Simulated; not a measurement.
Q: These are the eigenvalues of the occupied orbitals of an atom or ion with whole-number occupations (hartree). Method: Dirac Kohn-Sham, B86b exchange with PBE correlation, spin-unpolarised, spherical densities, point nucleus; computed with a radial shooting solver on a logarithmic mesh with Libxc functionals.

1s1/2: -4145.331
2s1/2: -770.8215
2p1/2: -742.8095
2p3/2: -609.4725
3s1/2: -193.7059
3p1/2: -181.0222
3p3/2: -150.3880
3d3/2: -130.3073
3d5/2: -124.0601
4s1/2: -48.88534
4p1/2: -43.19762
4p3/2: -35.25865
4d3/2: -26.20067
4d5/2: -24.73717
4f5/2: -12.84502
4f7/2: -12.46787
5s1/2: -10.65378
5p1/2: -8.47371
5p3/2: -6.63377
5d3/2: -3.46095
5d5/2: -3.19190
6s1/2: -1.62748
6p1/2: -1.01648
6p3/2: -0.72829
7s1/2: -0.15742
6d3/2: -0.09884
5f5/2: -0.04866

Which element is it, and in what charge state? The configuration may be excited. Open shells, if any, fill j = l - 1/2 first.

A: Z = 91, protactinium, charge 0: Pa in [Hg] 5f4 6p4 6d1 7s2. The list shows which subshells hold electrons but not how many an open one holds; the 1s level, -4145.3 hartree, gives Z - s = 91.1 by -(Z - s)^2/2, which with screening and relativity narrows Z to a few neighbours, and the depths of the outer levels then fix element, charge and occupations together.

Run time: the calculation behind this took 0.26 s on one thread (processor not recorded).
